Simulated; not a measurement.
Task: All-electron atom: Bk III in [Rn] 5f9. Calculated with a radial shooting solver on a logarithmic mesh with Libxc functionals: scalar-relativistic Kohn-Sham, PBE, spin-polarised, spherical densities, point nucleus; open shells are filled with parallel spins first (spin-orbit coupling, left out, can overturn this in heavy ions). Some entries of the table are withheld. Estimate them.

orbital  occ.  eigenvalue (hartree)  <r^2> (bohr^2)
1s down     1             -4865.093       0.0002237
1s up       1             -4865.093       0.0002237
2s up       1             -928.9136        0.003321
2s down     1             -928.9130        0.003321
2p up       3             -755.2948        0.003069
2p down     3             -755.2942        0.003069
3s up       1             -238.8269         0.02130
3s down     1             -238.8050         0.02130
3p up       3             -191.2839         0.02340
3p down     3             -191.2606         0.02340
3d up       5             -153.6646         0.01958
3d down     5             -153.6464         0.01958
4s up       1             -63.05994         0.09719
4s down     1             -63.04595         0.09720
4p up       3             -47.58100          0.1153
4p down     3             -47.56955          0.1153
4d up       5             -33.26604          0.1250
4d down     5             -33.25325          0.1250
4f up       7             -18.51853          0.1203
4f down     7             -18.49774          0.1202
5s up       1             -14.70993          0.4039
5s down     1             -14.64225          0.4025
5p up       3              -9.81968          0.5196
5p down     3              -9.73150          0.5174
5d up       5              -5.01630          0.7093
5d down     5              -4.91099          0.7067
6s up       1              -2.56173           1.958
6s down     1              -2.46336           1.990
6p up       3              -1.41942           3.110
6p down     3              -1.34828           3.210
5f up       7              -0.68866           1.805
5f down     2              -0.58657           1.958
7s up       0              -0.56570             (1)
7s down     0              -0.54718             (2)
6d up       0              -0.49564             (3)
6d down     0              -0.46575             (4)
7p up       0                   (5)           20.70
7p down     0                   (6)           21.55

Result: 
(1) 7s up <r^2> (bohr^2): 12.26
(2) 7s down <r^2> (bohr^2): 12.68
(3) 6d up <r^2> (bohr^2): 8.200
(4) 6d down <r^2> (bohr^2): 8.822
(5) 7p up eigenvalue (hartree): -0.36786
(6) 7p down eigenvalue (hartree): -0.35578

Run time: the run behind this took 0.55 s of wall time on one thread (processor not recorded).
